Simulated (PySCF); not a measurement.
Species: C9H9FO2.
Numbering: `[CH3:1][CH2:2][O:3][C:4](=[O:5])[c:6]1[cH:7][cH:8][cH:9][c:10]([F:11])[cH:12]1` (hydrogens: H13, H14, H15 on C1; H16, H17 on C2; H18 on C7; H19 on C8; H20 on C9; H21 on C12)

The same species was optimised twice, with GFN2-xTB and with PBE0-D3(BJ)/def2-SVP (PySCF), and the same property calculations (PySCF, gas phase) were run on both structures.

```json
{"coordinate": "C10–F11 (Å)", "GFN2-xTB": "1.348", "PBE0-D3(BJ)/def2-SVP": "1.332", "change": "-0.016"}
{"coordinate": "C1–C2 (Å)", "GFN2-xTB": "1.517", "PBE0-D3(BJ)/def2-SVP": "1.506", "change": "-0.011"}
{"coordinate": "C8–C9 (Å)", "GFN2-xTB": "1.385", "PBE0-D3(BJ)/def2-SVP": "1.394", "change": "+0.009"}
{"coordinate": "C7–C8 (Å)", "GFN2-xTB": "1.383", "PBE0-D3(BJ)/def2-SVP": "1.392", "change": "+0.009"}
{"coordinate": "C6–C12 (Å)", "GFN2-xTB": "1.391", "PBE0-D3(BJ)/def2-SVP": "1.398", "change": "+0.007"}
{"coordinate": "C9–C10 (Å)", "GFN2-xTB": "1.385", "PBE0-D3(BJ)/def2-SVP": "1.391", "change": "+0.006"}
{"coordinate": "C10–C12 (Å)", "GFN2-xTB": "1.381", "PBE0-D3(BJ)/def2-SVP": "1.387", "change": "+0.006"}
{"coordinate": "C6–C7 (Å)", "GFN2-xTB": "1.393", "PBE0-D3(BJ)/def2-SVP": "1.398", "change": "+0.005"}
{"coordinate": "C2–O3 (Å)", "GFN2-xTB": "1.428", "PBE0-D3(BJ)/def2-SVP": "1.425", "change": "-0.003"}
{"coordinate": "C4–C6 (Å)", "GFN2-xTB": "1.487", "PBE0-D3(BJ)/def2-SVP": "1.490", "change": "+0.003"}
{"coordinate": "C4=O5 (Å)", "GFN2-xTB": "1.207", "PBE0-D3(BJ)/def2-SVP": "1.205", "change": "-0.002"}
{"coordinate": "O3–C4 (Å)", "GFN2-xTB": "1.335", "PBE0-D3(BJ)/def2-SVP": "1.335", "change": "0.000"}
{"coordinate": "C6–C7–C8 (°)", "GFN2-xTB": "120.2", "PBE0-D3(BJ)/def2-SVP": "119.7", "change": "-0.5"}
{"coordinate": "C4–C6–C7 (°)", "GFN2-xTB": "118.5", "PBE0-D3(BJ)/def2-SVP": "118.0", "change": "-0.5"}
{"coordinate": "C1–C2–O3 (°)", "GFN2-xTB": "108.4", "PBE0-D3(BJ)/def2-SVP": "108.0", "change": "-0.4"}
{"coordinate": "C9–C10–C12 (°)", "GFN2-xTB": "122.3", "PBE0-D3(BJ)/def2-SVP": "121.8", "change": "-0.5"}
{"coordinate": "C9–C10–F11 (°)", "GFN2-xTB": "118.8", "PBE0-D3(BJ)/def2-SVP": "119.1", "change": "+0.3"}
{"coordinate": "C7–C6–C12 (°)", "GFN2-xTB": "120.2", "PBE0-D3(BJ)/def2-SVP": "120.4", "change": "+0.2"}
{"coordinate": "C6–C12–C10 (°)", "GFN2-xTB": "118.4", "PBE0-D3(BJ)/def2-SVP": "118.6", "change": "+0.2"}
{"coordinate": "O5–C4–C6 (°)", "GFN2-xTB": "124.0", "PBE0-D3(BJ)/def2-SVP": "124.2", "change": "+0.2"}
{"coordinate": "C1–C2–O3–C4 (°)", "GFN2-xTB": "180", "PBE0-D3(BJ)/def2-SVP": "179", "change": "-1"}
{"coordinate": "C2–O3–C4–O5 (°)", "GFN2-xTB": "0", "PBE0-D3(BJ)/def2-SVP": "0", "change": "0"}
{"coordinate": "O3–C4–C6–C7 (°)", "GFN2-xTB": "180", "PBE0-D3(BJ)/def2-SVP": "-179", "change": "+1"}
```

Rotational constants: A = 1726, B = 532.1, C = 408.8 MHz (GFN2-xTB) against A = 1721, B = 531.9, C = 408.4 MHz (PBE0-D3(BJ)/def2-SVP). Point groups within 0.08 Å: Cs and Cs. Atoms that the bonding makes alike are paired by their places after alignment.

On the GFN2-xTB structure: HOMO (eV) -7.50 [PBE0/pcSseg-1]; LUMO (eV) -1.57 [PBE0/pcSseg-1]; dipole (D) 0.70 [PBE0/pcSseg-1]; GIAO shielding of C1 (ppm) 170.9 [PBE0/pcSseg-1]; GIAO shielding of C2 (ppm) 122.4 [PBE0/pcSseg-1]; GIAO shielding of O3 (ppm) 129.3 [PBE0/pcSseg-1]; GIAO shielding of C4 (ppm) 15.6 [PBE0/pcSseg-1]; GIAO shielding of O5 (ppm) -83.9 [PBE0/pcSseg-1]; GIAO shielding of C6 (ppm) 49.4 [PBE0/pcSseg-1]; GIAO shielding of C7 (ppm) 54.5 [PBE0/pcSseg-1]; GIAO shielding of C8 (ppm) 51.7 [PBE0/pcSseg-1].

**Question.** What do these properties become on the PBE0-D3(BJ)/def2-SVP structure?

**Answer.** 
| property | level | on GFN2-xTB | on PBE0-D3(BJ)/def2-SVP | change |
| --- | --- | --- | --- | --- |
| HOMO (eV) | PBE0/pcSseg-1 | -7.50 | -7.46 | +0.04 |
| LUMO (eV) | PBE0/pcSseg-1 | -1.57 | -1.57 | 0.00 |
| dipole (D) | PBE0/pcSseg-1 | 0.70 | 0.75 | +0.05 |
| energy, GFN2-xTB geometry as zero (kcal/mol) | PBE0/pcSseg-1 | 0.0 | -0.1 | -0.1 |
| GIAO shielding of C1 (ppm) | PBE0/pcSseg-1 | 170.9 | 169.1 | -1.8 |
| GIAO shielding of C2 (ppm) | PBE0/pcSseg-1 | 122.4 | 122.6 | +0.2 |
| GIAO shielding of O3 (ppm) | PBE0/pcSseg-1 | 129.3 | 128.6 | -0.7 |
| GIAO shielding of C4 (ppm) | PBE0/pcSseg-1 | 15.6 | 16.0 | +0.4 |
| GIAO shielding of O5 (ppm) | PBE0/pcSseg-1 | -83.9 | -81.6 | +2.3 |
| GIAO shielding of C6 (ppm) | PBE0/pcSseg-1 | 49.4 | 48.1 | -1.3 |
| GIAO shielding of C7 (ppm) | PBE0/pcSseg-1 | 54.5 | 52.6 | -1.9 |
| GIAO shielding of C8 (ppm) | PBE0/pcSseg-1 | 51.7 | 49.4 | -2.3 |

The heavy atoms differ by 0.011 Å rms after alignment. Among bonds between heavy atoms C10–F11 changes most (-0.016 Å). Changes are differences of the printed values. Neither structure is proved a minimum here.

Conformer computed: `[CH3:1][CH2:2][O:3][C:4](=[O:5])[c:6]1[cH:7][cH:8][cH:9][c:10]([F:11])[cH:12]1`: C1–C2–O3–C4 179°, C2–O3–C4–O5 0°, O3–C4–C6–C7 -179°.

Wall time of the runs with 21 atoms in the input: PBE0/pcSseg-1 NMR shielding (2 runs), 64 to 69 s each on 1 to 2 threads; PBE0-D3(BJ)/def2-SVP geometry optimisation, 8.4 min on 2 threads. They ran on AMD EPYC (where recorded). The times give a sense of scale, and aren't a controlled comparison. Some hosts were shared with other jobs, which can slow a run.
